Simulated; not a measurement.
Hs3+, 105 electrons, occupied as [Rn] 5f14 6d4 7s1 (the NIST ground configuration). Method: Dirac Kohn-Sham, PBE, spin-unpolarised, spherical densities, finite nucleus; open shells are shared between the two j in proportion to 2j + 1; Fermi nuclear charge, rms radius 5.97 fm (estimated from 0.836 A^(1/3) + 0.57 fm); computed with a radial shooting solver on a logarithmic mesh with Libxc functionals.

Unscreened Slater integrals over Kohn-Sham orbitals (eV). Large and small components are both included.

integral,value
"F0(6d5/2,6d5/2)",13.261
"F2(6d5/2,6d5/2)",7.1403
"F4(6d5/2,6d5/2)",4.8013
"F0(6d5/2,7s1/2)",11.326
"G2(6d5/2,7s1/2)",4.2513
"F0(6d5/2,6d3/2)",13.610
"F2(6d5/2,6d3/2)",7.3054
"G2(6d5/2,6d3/2)",7.2742
"G4(6d5/2,6d3/2)",4.8947
"F0(6d5/2,6p3/2)",15.060
"F2(6d5/2,6p3/2)",7.5277
"G1(6d5/2,6p3/2)",8.6386
"G3(6d5/2,6p3/2)",5.4393
"F0(7s1/2,7s1/2)",10.269
"F0(7s1/2,6d3/2)",11.505
"G2(7s1/2,6d3/2)",3.8484
"F0(7s1/2,6p3/2)",12.201
"G1(7s1/2,6p3/2)",1.8804
"F0(6d3/2,6d3/2)",13.997
"F2(6d3/2,6d3/2)",7.5308
"F0(6d3/2,6p3/2)",15.631
"F2(6d3/2,6p3/2)",8.0340
"G1(6d3/2,6p3/2)",9.6339
"G3(6d3/2,6p3/2)",6.0514
"F0(6p3/2,6p3/2)",18.219
"F2(6p3/2,6p3/2)",10.006

Cost: the run behind this took 0.23 s of wall time on one thread (processor not recorded).
